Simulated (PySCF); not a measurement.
C$_{3}$H$_{9}$OSi, charge +1, singlet, geometry from GFN2-xTB (a state made from the parent by changing its charge).

The PySCF input:
```python
from pyscf import gto, scf, dft

mol = gto.Mole()
mol.atom = '''
    C     2.19090176   -0.87142099    0.22398018
    O     1.08955479    0.01458566    0.21356373
    Si   -0.45273702    0.16136378   -0.04972448
    C    -0.92834794    1.93863892    0.29234479
    C    -1.51413006   -1.28016632   -0.61479733
    H     2.20341066   -1.48596167   -0.67462738
    H     2.13813902   -1.50946644    1.10565763
    H     3.09467653   -0.26486022    0.26786336
    H    -1.37996895    2.40672912   -0.58092587
    H    -1.65873895    2.00819984    1.09705599
    H    -0.05426394    2.52734936    0.57817808
    H    -1.41579209   -2.13699941    0.05622657
    H    -1.22447893   -1.62162649   -1.61135523
    H    -2.57164617   -1.02145209   -0.65960617
'''
mol.basis = 'def2-sv(p)'
mol.charge = 1
mol.verbose = 4
mol.build()

mf = dft.RKS(mol)
mf.xc = 'pbe0'
mf = mf.density_fit(auxbasis='def2-universal-jkfit')
mf.kernel()
```

**Question.** What Mulliken (on the basis functions themselves) charges in atom order does DF-PBE0/def2-SV(P) in PySCF give?

**Answer.** C1 -0.14, O2 -0.41, Si3 0.95, C4 -0.65, C5 -0.70, H6 0.17, H7 0.18, H8 0.19, H9 0.23, H10 0.23, H11 0.24, H12 0.24, H13 0.24, H14 0.24

**Question.** Estimate the HOMO energy that DF-PBE0/def2-SV(P) returns for this input.

**Answer.** -13.90 eV

**Question.** What is the computed HOMO-LUMO gap (DF-PBE0/def2-SV(P))?

**Answer.** 7.03 eV

**Question.** Predict the total energy from DF-PBE0/def2-SV(P).

**Answer.** -483.6123 Eh
